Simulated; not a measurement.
Rh V, 41 electrons, occupied as [Kr] 4d4 5d1 (not the ground configuration).

Method: Dirac Kohn-Sham, PBE, spin-unpolarised, spherical densities, finite nucleus; open shells fill j = l - 1/2 first; Fermi nuclear charge, rms radius 4.4945 fm; computed with a radial shooting solver on a logarithmic mesh with Libxc functionals.

Energy parts (eV):
| part | energy |
|---|---|
| total | -130064.646 |
| kinetic | 135607.532 |
| electron-nucleus | -312353.699 |
| Hartree | 50399.033 |
| exchange-correlation | -3717.513 |

Orbitals (lengths in bohr, moments of r in powers of bohr):
orbital  occ.  eigenvalue (eV)     <r^2>  small-component weight
1s1/2       2        -23089.29  0.001438                2.71e-02
2s1/2       2        -3401.878   0.02368                5.62e-03
2p1/2       2        -3154.458   0.01777                5.63e-03
2p3/2       4        -3009.853   0.01911                5.42e-03
3s1/2       2        -660.1865    0.1744                1.55e-03
3p1/2       2        -563.3795    0.1706                1.50e-03
3p3/2       4        -538.4704    0.1800                1.44e-03
3d3/2       4        -367.1938    0.1619                1.33e-03
3d5/2       6        -362.2766    0.1648                1.31e-03
4s1/2       2        -143.3194     1.041                3.94e-04
4p1/2       2        -113.1361     1.191                3.47e-04
4p3/2       4        -108.9267     1.252                3.33e-04
4d3/2       4         -62.0018     1.846                2.32e-04
4d5/2       0         -61.4248     1.874                2.29e-04
4f5/2       0         -22.1198     7.492                5.66e-05
4f7/2       0         -22.1081     7.507                5.64e-05
5s1/2       0         -44.5057     5.599                9.60e-05
5p1/2       0         -36.4661     7.019                7.88e-05
5p3/2       0         -35.7132     7.299                7.63e-05
5d3/2       1         -24.2707     11.94                5.25e-05
5d5/2       0         -24.1683     12.05                5.22e-05
6d3/2       0         -13.3157     37.83                2.68e-05
6d5/2       0         -13.2703     38.08                2.66e-05

The highest occupied level is 5d3/2 at -24.271 eV. The configuration is held as typed, so some empty levels lie below it. The electron density at the nucleus is 1.21e+05 e/bohr^3.

Run time: the run behind this took 0.12 s of wall time on one thread (processor not recorded).
